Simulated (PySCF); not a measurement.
## `[O+]#[C-]->[Ru+]1234([Cl])(<-[C-]#[O+])<-[cH]5[cH]->1[cH]->2[cH-]->3[cH]->45`, C$_{7}$H$_{5}$ClO$_{2}$Ru: shieldings with and without spin–orbit coupling

Bonds: Ru1-C2, Ru1-C3, Ru1-C4, Ru1-C5, Ru1-C6, Ru1-C12, Ru1-C14, Ru1-Cl16, C2-C3, C2-C6, C3-C4, C4-C5, C5-C6, C12-O13, C14-O15. C2 carries H7; C3 carries H8; C4 carries H9; C5 carries H10; C6 carries H11.

[PySCF 2.14 with density-fitted X2C routines: GIAO shieldings; PBE0/pcSseg-1 (x2c-TZVPall-2c with s functions decontracted on Ru, pcSseg-1 with s functions decontracted on Cl), gas phase, finite nuclei, PBE0-D3(BJ)/def2-SVP geometry]

Equivalent atoms are averaged.

Isotropic shieldings, spin-free X2C:
| atoms | σ (ppm) |
| --- | --- |
| Ru1 | -449 |
| Cl16 | 1515.6 |
| O13/O15 | -85.3 |
| C2/C3/C4/C5/C6 | 92.0 |
| C12/C14 | -40.4 |
| H7/H8/H9/H10/H11 | 26.22 |

Question: Give the shieldings of the two-component calculation and the changes.

Answer: 
| atoms | place against the nearest atom past Zn | spin change | σ, full (ppm) |
| --- | --- | --- | --- |
| Ru1 | itself | +554 | 105 |
| Cl16 | bonded | +19.9 | 1535.5 |
| O13/O15 | 2 bonds away | +1.7 | -83.6 |
| C2/C3/C4/C5/C6 | bonded | +1.2 | 93.2 |
| C12/C14 | bonded | +14.8 | -25.6 |
| H7/H8/H9/H10/H11 | 2 bonds away | -0.20 | 26.02 |

Spin change: spin–orbit X2C less spin-free X2C; at a heavy nucleus it also holds the spin-dependent field terms, which shield all compounds of the element alike (a few ppm at F already). Among H and C the largest spin change is at C12/C14 (bonded): shielded by 14.8 ppm, so its chemical shift falls against a spin-free estimate.

Question: How much does spin–orbit coupling lower the total energy, and what happens to the HOMO–LUMO gap?

Answer: With screened-nuclear spin–orbit coupling the energy falls by 9.7 eV, nearly all of it in the cores of the heavy atoms; the gap goes from 4.96 to 4.95 eV.

Run times: of two timed runs behind this (inputs of 16 atoms), the shorter needed 1.8 min of wall time and the longer 5.7 min, on one thread of AMD EPYC 9B45. The hosts were shared with other jobs, which can slow a run.
